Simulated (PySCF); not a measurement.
An unknown shows these calculated signals:

1H NMR (600 MHz, computed): δ 12.26 (m, 1H), 6.70 (m, 1H), 6.52 (m, 1H), 6.31 (m, 1H), 5.65 (m, 1H), 5.60 (m, 1H), 2.15 (br s, 1H).

13C{1H} NMR (computed): δ 248.7 (CH), 145.1 (CH2), 139.1 (CH).

- GFN2-xTB structure
- σ from GIAO-PBE0/pcSseg-1
- program: PySCF 2.14
- no solvent, single conformer, no relativistic terms

Referencing at the same level of theory: TMS for 1H, 13C.

Task: Which of these does the molecule contain: a C≡C triple bond, a Si–H bond, a non-aromatic C=C double bond, a nitrile, a vinyl group CH=CH2, a (CH3)2CH unit?

Result: 
- A C≡C triple bond: no.
- A Si–H bond: yes (δH 5.60 (m), 5.65 (m)).
- A non-aromatic C=C double bond: yes.
- A nitrile: no.
- A vinyl group CH=CH2: yes (δC 145.1, 139.1; δH 6.70 (m), 6.31 (m), 6.52 (m)).
- A (CH3)2CH unit: no.

The data belong to `C=C[Si@](O)(C=O)[SiH2]F`, C3H7FO2Si2; they needn't prove each group on their own.

Carbon signals by region: 1 in the far downfield region (above 160 ppm), 2 in the sp2 and nitrile region (100–160 ppm). Above 160 ppm: 248.7, carbonyl carbon.

OH and NH positions are those of a molecule without intermolecular hydrogen bonds; in solution they move with solvent, concentration and temperature, and exchange usually removes their couplings. Splittings by 19F in the carbon and heteronuclear signals aren't shown, as no couplings were computed. Shifts are as computed. Against solution values, carbons near 30 ppm lie about +3 ppm off and those near 130 ppm about +5 ppm. Of 1309 compounds with measured shifts, 239 miss one by over three times the rms of a fit or turn the order of signals round; such compounds aren't used in these exercises. Multiplicities follow the n + 1 count of equivalent neighbours, as no J values were calculated; m marks all less simple cases, F and P coupling included.

Timing: the PBE0/pcSseg-1 NMR shielding run behind this (15 atoms in its input) took 47 s (wall time) on one thread of Arm Neoverse N1, with a peak memory of 0.83 GiB. The host was shared with other jobs, which can slow a run.
